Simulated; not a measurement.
Values are calculated unless marked as measured or tabulated.
Task: All-electron atom: Am4+ in [Rn] 5f5. Code: a radial shooting solver on a logarithmic mesh with Libxc functionals. Model: scalar-relativistic Kohn-Sham, LDA (Slater exchange, Perdew-Wang correlation), spin-polarised, spherical densities, finite nucleus; open shells are filled with parallel spins first (spin-orbit coupling, left out, can overturn this in heavy ions); Fermi nuclear charge, rms radius 5.9048 fm. Some entries of the table are withheld. Estimate them.

orbital  occ.  eigenvalue (hartree)  <1/r> (bohr^-1)  <r> (bohr)
1s down     1             -4606.640            129.8     0.01302
1s up       1             -4606.640            129.8     0.01302
2s up       1             -873.5101            30.64     0.05463
2s down     1             -873.5088            30.64     0.05463
2p up       3             -718.4619            25.16     0.05133
2p down     3             -718.4608            25.16     0.05133
3s up       1             -224.0663            11.27      0.1410
3s down     1             -224.0445            11.27      0.1410
3p up       3             -181.3406            9.734      0.1459
3p down     3             -181.3180            9.735      0.1459
3d up       5             -145.8983            8.998      0.1329
3d down     5             -145.8800            8.999      0.1329
4s up       1             -59.33494            4.931      0.3043
4s down     1             -59.31874            4.930      0.3043
4p up       3             -45.38451            4.303      0.3291
4p down     3             -45.36948            4.303      0.3290
4d up       5             -31.92916            3.887      0.3407
4d down     5             -31.91265            3.887      0.3407
4f up       7             -17.89385            3.548      0.3339
4f down     7             -17.87072            3.549      0.3338
5s up       1             -14.65197            2.253      0.6260
5s down     1             -14.57906            2.258      0.6248
5p up       3             -10.25087            1.935      0.7058
5p down     3             -10.15968            1.941      0.7042
5d up       5              -5.77424            1.618      0.8204
5d down     5              -5.66724            1.623      0.8187
6s up       1              -3.44031           0.9852       1.345
6s down     1              -3.34151           0.9767       1.355
6p up       3              -2.32291           0.7984       1.623
6p down     3              -2.24839           0.7863       1.643
5f up       5              -1.69500            1.110       1.177
5f down     0              -1.58872            1.099       1.196
6d up       0              -1.27286           0.5747       2.203
6d down     0              -1.23329           0.5607       2.247
7s up       0              -1.18573           0.4485       2.858
7s down     0              -1.16410           0.4427       2.894
7p up       0              -0.88747           0.3711         (1)
7p down     0              -0.87261           0.3664         (2)
6f up       0              -0.57423           0.3290         (3)
6f down     0              -0.56431           0.3235         (4)

Result: 
(1) 7p up <r> (bohr): 3.455
(2) 7p down <r> (bohr): 3.501
(3) 6f up <r> (bohr): 3.866
(4) 6f down <r> (bohr): 3.948

Run time: the run behind this needed 0.35 s of wall time on one thread (processor not recorded).
